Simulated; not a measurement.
Results of a calculation; reference values are marked as such.
All-electron atom: Ra LXXVI in [Ne] 3s2 3p1. Code: a radial shooting solver on a logarithmic mesh with Libxc functionals. Model: Dirac Kohn-Sham, relativistic LDA (MacDonald-Vosko exchange, VWN5 correlation), spin-unpolarised, spherical densities, finite nucleus; open shells fill j = l - 1/2 first; Fermi nuclear charge, rms radius 5.7211 fm.

Unscreened Slater integrals over Kohn-Sham orbitals (cm^-1). Large and small components are both included. Empty in this configuration: 3p3/2.

integral,value
"F0(3p1/2,3p1/2)",1455700
"F0(3p1/2,3s1/2)",1396500
"G1(3p1/2,3s1/2)",846860
"F0(3p1/2,2p3/2)",1887900
"G2(3p1/2,2p3/2)",211770
"F0(3p1/2,2p1/2)",1966900
"G0(3p1/2,2p1/2)",240090
"F0(3p1/2,3p3/2)",1379500
"G2(3p1/2,3p3/2)",643110
"F0(3s1/2,3s1/2)",1350400
"F0(3s1/2,2p3/2)",1755700
"G1(3s1/2,2p3/2)",184250
"F0(3s1/2,2p1/2)",1815500
"G1(3s1/2,2p1/2)",189210
"F0(3s1/2,3p3/2)",1332000
"G1(3s1/2,3p3/2)",853310
"F0(2p3/2,2p3/2)",3439800
"F2(2p3/2,2p3/2)",1636100
"F0(2p3/2,2p1/2)",3725200
"G2(2p3/2,2p1/2)",1562500
"F0(2p3/2,3p3/2)",1741800
"F2(2p3/2,3p3/2)",469890
"G0(2p3/2,3p3/2)",190520
"G2(2p3/2,3p3/2)",209500
"F0(2p1/2,2p1/2)",4125100
"F0(2p1/2,3p3/2)",1803900
"G2(2p1/2,3p3/2)",202760
"F0(3p3/2,3p3/2)",1317900
"F2(3p3/2,3p3/2)",649980

Cost: the run behind this needed 0.08 s on one thread (processor not recorded).
